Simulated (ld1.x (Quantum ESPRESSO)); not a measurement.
## Building the ultrasoft potential for Am (revPBE, scalar-relativistic).

Am (Z = 95), ultrasoft, made with ld1.x (Quantum ESPRESSO) 7.5 (revPBE, scalar-relativistic). Core [Xe] 4f14 5d10 6s2, reference 5f7 6p6 6d0 7s2 7p0. Waves: 7s (bound): rcut 2.80, rcutus 3.60 bohr; 7s channel at 1.4 Ry: rcut 2.80, rcutus 3.60 bohr; 6p (bound): rcut 2.45, rcutus 2.65 bohr; 7p (bound, empty): rcut 2.45, rcutus 2.65 bohr; 6d (bound, empty): rcut 3.60, rcutus 3.95 bohr; 6d channel at 0.45 Ry: rcut 3.60, rcutus 3.95 bohr; 5f (bound): rcut 1.70, rcutus 2.00 bohr; 5f channel at 0.65 Ry: rcut 1.70, rcutus 2.00 bohr. Local part: all-electron potential smoothed inside 2.50 bohr (lloc = -1). Core correction: Bessel-smoothed model core inside 1.55 bohr. Augmentation charge: built from norm-conserving waves at rcut, not smoothed further.

All-electron outer shells of the reference configuration (revPBE, scalar-relativistic, ld1.x):

```csv
shell,level (eV),outermost node (bohr),outermost maximum (bohr)
5d,-111.13,0.41,0.75
6s,-50.79,0.73,1.26
6p,-22.84,0.83,1.52
7s,-3.81,1.66,3.43
5f,-2.50,0.41,0.96
6d,-1.12,1.01,2.45
7p,-0.93,2.15,5.19
```

**Question.** Does this generation succeed?

**Answer.** No. ld1.x (Quantum ESPRESSO) 7.5 stopped with "chargeps: negative rho": the pseudo-density turned negative during the self-consistent test, most likely because a state had been found with a wrong node count and its wave set to zero before. Before that it printed "Warning: n=1, l=0 expected 0 nodes, found 1".

The calculation behind this lasted 0.85 s of wall time on one thread (processor not recorded).
